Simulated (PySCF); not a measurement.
C6H6O. Atoms are numbered in the order given.

```xyz
13

C      2.3585    -0.9568    -1.6085
C      1.6284    -1.0177    -0.6443
C      0.7153    -1.0816     0.5032
C     -0.3307    -0.0170     0.4787
C     -0.7783     0.9735     1.2708
O     -1.7646     1.4786     0.4442
C     -1.3683     0.4457    -0.5216
H      3.0124    -0.9032    -2.4580
H      1.2925    -0.9975     1.4399
H      0.2487    -2.0854     0.5238
H     -0.5830     1.4101     2.2530
H     -2.2098    -0.2334    -0.7319
H     -0.9937     0.9035    -1.4501
```
Charge 0, spin multiplicity 1.

Coordinates come from a B3LYP-D3(BJ)/def2-SVP optimisation. This is a generated structure with no PubChem entry under its InChIKey; it may be hypothetical. The values are those of a single conformer.

The numbers are results of HF/def2-TZVP run with PySCF, not measurements.

Isolated molecule, no solvent.

Computed frontier levels, gap, dipole moment and polarisability:
```
Item                                                                                                           Result
---------------------------------------------------------------------------------------------  ----------------------
highest occupied level                                                                                       -9.19 eV
lowest empty level                                                                                            3.57 eV
orbital gap                                                                                                  12.76 eV
dipole moment                                                                                                  1.50 D
quadrupole, principal values (traceless, Buckingham form, about the centre of nuclear charge)  -10.00, 0.66, 9.34 D·Å
mean static polarisability                                                                       66.3 bohr³ (9.82 Å³)
polarisability, principal values                                                               52.6, 58.5, 87.7 bohr³
```
